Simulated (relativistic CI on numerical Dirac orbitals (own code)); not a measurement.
## Level scheme of Fl XI

Method of calculation: Dirac-Coulomb-Breit CI, KLI orbitals optimised for each configuration, a model potential for QED, unscaled Slater integrals (own radial code, finite nucleus).

CI space (outside the closed core [Xe] 4f14 5d10 5f14 6s2): 6p6.6d4, 6p6.6d3.7s, 6p6.6d3.6f, 6p6.6d3.7p, 6p6.6d2.7s.7p, 6p5.6d5, 6p6.6d2.6f.7s, 6p6.6d3.6g, 6p6.6d3.8p, 6p5.6d4.7s, 6p6.6d2.7s2, 6p6.6d.6f.7s2, 6p6.6d.7s2.7p, 6p6.6d.6g.7s2, 6p6.6d.7s2.8p, 6p6.6d2.7p2, 6p6.6d.7s.7p2, 6p6.6d.6f.7p2, 6p6.6d.7p3, 6p6.6d.6g.7p2, 6p6.6d.7p2.8p. Double excitations out of closed p, d and f shells are left out; levels of such configurations are missing from the list, as are those of other unlisted configurations, and high levels can miss mixing partners.

The lowest level is 6p6.6d4 3P_0, with 57 % of that term; Hund's rules for 6p6.6d4 give 5D with J = 0, of which the calculation keeps J, while another term leads.

```csv
No.,Configuration,Term,J,E (eV),%,Landé g,jj configuration (%)
1,6p6.6d4,3P,0,0.0000,57,,6d3/2^4 (96)
2,6p6.6d4,5D,1,4.3388,63,1.500,6d3/2^3 6d5/2 (97)
3,6p6.6d4,5D,2,6.1857,52,1.284,6d3/2^3 6d5/2 (82)
4,6p6.6d4,3F,4,6.3298,30,1.098,6d3/2^3 6d5/2 (96)
5,6p6.6d4,5D,3,6.8277,31,1.191,6d3/2^3 6d5/2 (86)
6,6p6.6d4,5D,0,10.0766,64,,6d3/2^2 6d5/2^2 (95)
7,6p6.6d4,5D,2,10.3906,37,1.159,6d3/2^2 6d5/2^2 (85)
8,6p6.6d4,3H,4,10.6022,40,1.156,6d3/2^2 6d5/2^2 (95)
9,6p6.6d4,5D,3,10.8290,44,1.128,6d3/2^2 6d5/2^2 (85)
10,6p6.6d4,3H,5,11.6017,69,1.085,6d3/2^2 6d5/2^2 (100)
11,6p6.6d4,3P,1,11.7313,47,1.174,6d3/2^2 6d5/2^2 (90)
12,6p6.6d4,3H,6,12.1555,52,1.086,6d3/2^2 6d5/2^2 (98)
13,6p6.6d4,3F,3,12.6565,44,1.110,6d3/2^2 6d5/2^2 (93)
14,6p6.6d4,3D,2,12.6641,36,1.134,6d3/2^2 6d5/2^2 (92)
15,6p6.6d4,3G,4,12.7427,58,1.035,6d3/2^2 6d5/2^2 (96)
16,6p6.6d4,3F,2,14.3844,47,0.992,6d3/2^2 6d5/2^2 (88)
17,6p6.6d4,3F,4,15.0645,59,1.227,6d3/2^2 6d5/2^2 (75)
18,6p6.6d4,3F,3,16.5742,45,1.156,6d3/2 6d5/2^3 (93)
19,6p6.6d4,3P,2,16.5782,45,1.234,6d3/2^2 6d5/2^2 (81)
20,6p6.6d4,1G,4,16.7173,31,1.124,6d3/2 6d5/2^3 (73)
21,6p6.6d4,3D,1,17.2368,61,0.881,6d3/2 6d5/2^3 (92)
22,6p6.6d4,3G,5,17.4994,68,1.147,6d3/2 6d5/2^3 (99)
23,6p6.6d4,3P,0,17.7608,57,,6d3/2 6d5/2^3 (53)
24,6p6.6d4,1I,6,17.7788,52,1.079,6d3/2 6d5/2^3 (98)
25,6p6.6d4,3F,2,18.4554,54,1.026,6d3/2 6d5/2^3 (82)
26,6p6.6d4,1F,3,18.8466,39,1.094,6d3/2 6d5/2^3 (95)
27,6p6.6d4,3P,1,20.6590,87,1.406,6d3/2 6d5/2^3 (91)
28,6p6.6d4,1S,0,20.7554,71,,6d3/2^2 6d5/2^2 (47)
29,6p6.6d4,3F,3,20.7849,68,1.068,6d3/2 6d5/2^3 (98)
30,6p6.6d4,1G,4,21.0590,70,1.047,6d3/2 6d5/2^3 (92)
31,6p6.6d3.7s,5F,1,21.1269,61,0.276,6d3/2^3 7s (85)
32,6p6.6d4,1D,2,21.4193,58,1.117,6d3/2 6d5/2^3 (67)
33,6p6.6d3.7s,5F,2,22.0497,41,1.090,6d3/2^3 7s (82)
34,6p6.6d4,3F,4,23.5146,48,1.160,6d5/2^4 (93)
35,6p6.6d4,1D,2,25.0453,44,1.047,6d5/2^4 (74)
36,6p6.6d3.7s,5F,3,25.6829,79,1.234,6d3/2^2 6d5/2 7s (92)
37,6p6.6d3.7s,5F,2,26.1894,40,1.310,6d3/2^2 6d5/2 7s (86)
38,6p6.6d3.7s,5P,1,26.8635,56,1.909,6d3/2^2 6d5/2 7s (95)
39,6p6.6d3.7s,5F,4,27.1465,49,1.198,6d3/2^2 6d5/2 7s (86)
40,6p6.6d3.7s,3G,5,27.7186,43,1.194,6d3/2^2 6d5/2 7s (91)
41,6p6.6d3.7s,3F,2,28.0522,57,1.017,6d3/2^2 6d5/2 7s (93)
42,6p6.6d3.7s,3G,3,28.6330,57,0.911,6d3/2^2 6d5/2 7s (94)
43,6p6.6d4,1S,0,28.7766,57,,6d5/2^4 (76)
44,6p6.6d3.7s,3H,4,28.8166,49,0.958,6d3/2^2 6d5/2 7s (94)
45,6p6.6d3.7s,1P,1,28.9379,34,1.068,6d3/2^2 6d5/2 7s (82)
46,6p6.6d3.7s,3P,0,29.3192,95,,6d3/2^2 6d5/2 7s (91)
47,6p6.6d3.7s,5P,3,30.1285,63,1.501,6d3/2^2 6d5/2 7s (71)
48,6p6.6d3.7s,5F,4,32.0232,41,1.182,6d3/2 6d5/2^2 7s (81)
49,6p6.6d3.7s,3F,2,32.0988,36,1.073,6d3/2^2 6d5/2 7s (86)
50,6p6.6d3.7s,5F,5,32.2828,50,1.214,6d3/2 6d5/2^2 7s (87)
51,6p6.6d3.7s,3F,3,33.1242,44,1.086,6d3/2 6d5/2^2 7s (88)
52,6p6.6d3.7s,3P,1,33.3870,47,1.653,6d3/2 6d5/2^2 7s (93)
53,6p6.6d3.7s,3D,2,33.4267,37,1.287,6d3/2 6d5/2^2 7s (93)
54,6p6.6d3.7s,3H,6,34.0240,100,1.166,6d3/2 6d5/2^2 7s (100)
55,6p6.6d3.7s,3F,4,34.1366,47,1.059,6d3/2 6d5/2^2 7s (99)
56,6p6.6d3.7s,3F,3,34.3175,44,1.224,6d3/2 6d5/2^2 7s (81)
57,6p6.6d3.7s,3P,1,34.8326,53,1.022,6d3/2 6d5/2^2 7s (89)
58,6p6.6d3.7s,3D,3,35.1637,54,1.238,6d3/2 6d5/2^2 7s (95)
59,6p6.6d3.7s,1H,5,35.3260,63,1.028,6d3/2 6d5/2^2 7s (95)
60,6p6.6d3.7p,3F°,2,35.3645,38,0.679,6d3/2^3 7p1/2 (95)
61,6p6.6d3.7s,3P,0,35.3809,95,,6d3/2 6d5/2^2 7s (90)
62,6p6.6d3.7s,3F,4,35.5765,78,1.201,6d3/2 6d5/2^2 7s (97)
63,6p6.6d3.7s,3P,2,35.6121,31,1.174,6d3/2 6d5/2^2 7s (86)
64,6p6.6d3.7s,3F,2,36.4069,30,1.040,6d3/2 6d5/2^2 7s (91)
65,6p6.6d3.7p,3D°,1,36.6994,42,0.671,6d3/2^3 7p1/2 (92)
66,6p6.6d3.7s,1F,3,36.8953,68,1.041,6d3/2 6d5/2^2 7s (87)
67,6p6.6d3.7s,3P,2,38.0973,38,1.260,6d3/2 6d5/2^2 7s (71)
68,6p6.6d3.7s,3D,1,38.1896,70,0.685,6d3/2 6d5/2^2 7s (93)
69,6p6.6d3.7s,3G,5,38.4293,54,1.196,6d5/2^3 7s (89)
70,6p6.6d3.7s,3F,4,40.0918,40,1.099,6d5/2^3 7s (97)
```

Energies count from the lowest computed level; ° marks odd parity. Filled j subshells are mostly left out of the jj labels.

The mean weight of the leading LS term, summed over parents, in these 70 levels is 53 %, and that of the leading jj configuration (from the same eigenvectors) 88 %, so jj coupling describes them better and the LS labels are nominal.

At this charge energies of transitions that change n are usually good to better than 1 %, and those within a shell (Δn = 0) to a few per cent. Terms inside the open d or f shell come out 10 to 20 % too wide with unscaled integrals. Levels and lines within the n = 5 or 6 shells can be off by up to 10 % or somewhat more, and those that change n by about 2 %, since core polarisation is missing.

LS names give the leading component of a level, which can be under half, so a name can repeat, a term be missing and a line seem to break the LS rules.

The calculation behind this took 4.1 s (wall time) on one thread of Arm Neoverse V2. The host was shared with other jobs, which can slow a run.
